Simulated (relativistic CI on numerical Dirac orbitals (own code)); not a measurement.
## Level scheme of Md LXXXVIII

Calculated at this level of theory: Dirac-Coulomb-Breit CI, separate exchange-only KLI orbitals for each configuration, a model potential for QED, unscaled Slater integrals (own radial code, finite nucleus).

Configuration list (outside the closed core [Ne]): 3s²3p², 3s²3p3d, 3s3p³, 3s²3d², 3p⁴, 3s3p²3d, 3p²3d², 3s3p3d², 3p³3d, 3s²3d4s, 3s²3d4p, 3s²3p4s, 3s3p3d4s, 3s²3p4p, 3p³4s, 3s3p3d4p, 3s²3p4d, 3p³4p, 3s²3p4f, 3s3p²4s, 3p²3d4s, 3s3p²4p, 3p²3d4p, 3s3p²4d, 3s3p²4f, 3s²4s², 3s²3p5s, 3s²4s4p, 3s²3p5p, 3s²3p5d, 3s²3p5f, 3s²4p², 3s²3p5g, 3s3p4s², 3s3p4s4p, 3s3p²5s. Levels of other configurations are missing.

The lowest level is 3s²3p² ³P0, with 67 % of that term; Hund's rules for 3s²3p² give ³P with J = 0, in agreement.

| No. | Configuration | Term | J | E (10³ cm⁻¹) | % | jj configuration (%) |
| --- | --- | --- | --- | --- | --- | --- |
| 1 | 3s²3p² | ³P | 0 | 0.0 | 67 | 3p1/2^2 (100) |
| 2 | 3s²3p² | ³P | 1 | 13552.1 | 100 | 3p1/2 3p3/2 (100) |
| 3 | 3s²3p² | ¹D | 2 | 13651.5 | 66 | 3p1/2 3p3/2 (100) |
| 4 | 3s3p³(2P°) | ³P° | 2 | 15878.6 | 48 | 3s 3p3/2 (96) |
| 5 | 3s3p³(2P°) | ¹P° | 1 | 16135.3 | 22 | 3s 3p3/2 (68) |
| 6 | 3s²3p3d | ³F° | 2 | 16178.0 | 73 | 3p1/2 3d3/2 (97) |
| 7 | 3s²3p3d | ³D° | 1 | 16834.6 | 35 | 3p1/2 3d3/2 (68) |
| 8 | 3s3p²(1S)<2S>3d | ³D | 1 | 18569.4 | 48 | 3s 3p1/2^2 3d3/2 (100) |
| 9 | 3s3p²(1S)<2S>3d | ³D | 2 | 18665.6 | 30 | 3s 3p1/2^2 3d3/2 (100) |
| 10 | 3s²3p3d | ³P° | 2 | 19167.5 | 47 | 3p1/2 3d5/2 (99) |
| 11 | 3s²3p3d | ³F° | 3 | 19199.3 | 47 | 3p1/2 3d5/2 (100) |
| 12 | 3s3p²(1S)<2S>3d | ³D | 3 | 21506.1 | 39 | 3s 3p1/2^2 3d5/2 (100) |
| 13 | 3s3p²(1S)<2S>3d | ³D | 2 | 21687.8 | 26 | 3s 3p1/2^2 3d5/2 (100) |
| 14 | 3s²3p² | ³P | 2 | 27311.0 | 65 | 3p3/2^2 (99) |
| 15 | 3s²3p² | ¹S | 0 | 27556.2 | 67 | 3p3/2^2 (99) |
| 16 | 3s3p³(2D°) | ³D° | 2 | 29278.1 | 49 | 3s 3p1/2 3p3/2^2 (94) |
| 17 | 3s3p³(2D°) | ³D° | 3 | 29520.9 | 94 | 3s 3p1/2 3p3/2^2 (94) |
| 18 | 3s3p³(2P°) | ³P° | 0 | 29606.1 | 76 | 3s 3p1/2 3p3/2^2 (76) |
| 19 | 3s3p³(2D°) | ¹D° | 2 | 29750.7 | 44 | 3s 3p1/2 3p3/2^2 (57) |
| 20 | 3s3p³(2P°) | ³P° | 1 | 29793.5 | 23 | 3s 3p1/2 3p3/2^2 (65) |
| 21 | 3s3p³(2P°) | ³P° | 1 | 29991.9 | 35 | 3s 3p1/2 3p3/2^2 (99) |
| 22 | 3s²3p3d | ³F° | 3 | 30201.7 | 48 | 3p3/2 3d3/2 (95) |
| 23 | 3s²3p3d | ³P° | 0 | 30351.9 | 76 | 3p3/2 3d3/2 (76) |
| 24 | 3s²3p3d | ³P° | 1 | 30356.5 | 35 | 3p3/2 3d3/2 (65) |
| 25 | 3s3p³(2D°) | ¹D° | 2 | 30384.0 | 33 | 3p3/2 3d3/2 (52) |
| 26 | 3s3p²(3P)<4P>3d | ⁵F | 2 | 31774.6 | 36 | 3s 3p1/2 3p3/2 3d3/2 (89) |
| 27 | 3s3p²(3P)<4P>3d | ⁵D | 0 | 31828.6 | 77 | 3s 3p1/2 3p3/2 3d3/2 (97) |
| 28 | 3s3p²(3P)<4P>3d | ⁵D | 1 | 31854.0 | 48 | 3s 3p1/2 3p3/2 3d3/2 (100) |
| 29 | 3s3p²(3P)<4P>3d | ⁵F | 3 | 31927.0 | 39 | 3s 3p1/2 3p3/2 3d3/2 (99) |
| 30 | 3s3p²(1D)<2D>3d | ³G | 4 | 32141.3 | 33 | 3s 3p1/2 3p3/2 3d3/2 (99) |
| 31 | 3p⁴ | ³P | 2 | 32157.9 | 32 | 3s 3p1/2 3p3/2 3d3/2 (49) |
| 32 | 3s3p²(3P)<2P>3d | ³F | 2 | 32283.7 | 48 | 3s 3p1/2 3p3/2 3d3/2 (82) |
| 33 | 3p⁴ | ¹S | 0 | 32352.4 | 36 | 3p3/2^2 (54) |
| 34 | 3s3p²(3P)<4P>3d | ³D | 3 | 32414.8 | 27 | 3s 3p1/2 3p3/2 3d3/2 (99) |
| 35 | 3s3p²(1D)<2D>3d | ³P | 1 | 32480.1 | 24 | 3s 3p1/2 3p3/2 3d3/2 (99) |
| 36 | 3s3p²(1D)<2D>3d | ³G | 3 | 32506.2 | 31 | 3s 3p1/2 3p3/2 3d3/2 (99) |
| 37 | 3s3p²(3P)<2P>3d | ³D | 1 | 32522.2 | 44 | 3s 3p1/2 3p3/2 3d3/2 (99) |
| 38 | 3s3p²(1D)<2D>3d | ³D | 2 | 32578.4 | 25 | 3s 3p1/2 3p3/2 3d3/2 (80) |
| 39 | 3s²3p3d | ³F° | 4 | 32648.4 | 99 | 3p3/2 3d5/2 (99) |
| 40 | 3s²3p3d | ¹D° | 2 | 32782.0 | 44 | 3p3/2 3d5/2 (99) |
| 41 | 3s²3d² | ³F | 2 | 32827.4 | 22 | 3s 3p1/2 3p3/2 3d3/2 (50) |
| 42 | 3s3p²(1D)<2D>3d | ³D | 1 | 32889.3 | 36 | 3s 3p1/2 3p3/2 3d3/2 (99) |
| 43 | 3s²3d² | ³P | 0 | 32925.4 | 25 | 3d3/2^2 (38) |
| 44 | 3s²3p3d | ³D° | 3 | 33009.5 | 67 | 3p3/2 3d5/2 (98) |
| 45 | 3s²3p3d | ¹P° | 1 | 33151.5 | 61 | 3p3/2 3d5/2 (99) |

Energies count from the lowest computed level; ° marks odd parity. Percentages are summed over parent terms; the parents shown are those of the largest component, closed shells are left out there, and <> holds an intermediate term. Filled j subshells are mostly left out of the jj labels.

The mean weight of the leading LS term, summed over parents, in these 45 levels is 48 %, and that of the leading jj configuration (from the same eigenvectors) 87 %, so jj coupling describes them better and the LS labels are nominal.

At this charge energies of transitions that change n are usually good to better than 1 %, and those within a shell (Δn = 0) to a few per cent.

LS names give the leading component of a level, which can be under half, so a name can repeat, a term be missing and a line seem to break the LS rules.

Timing: the run behind this took 1.9 s (wall time) on one thread (processor not recorded).
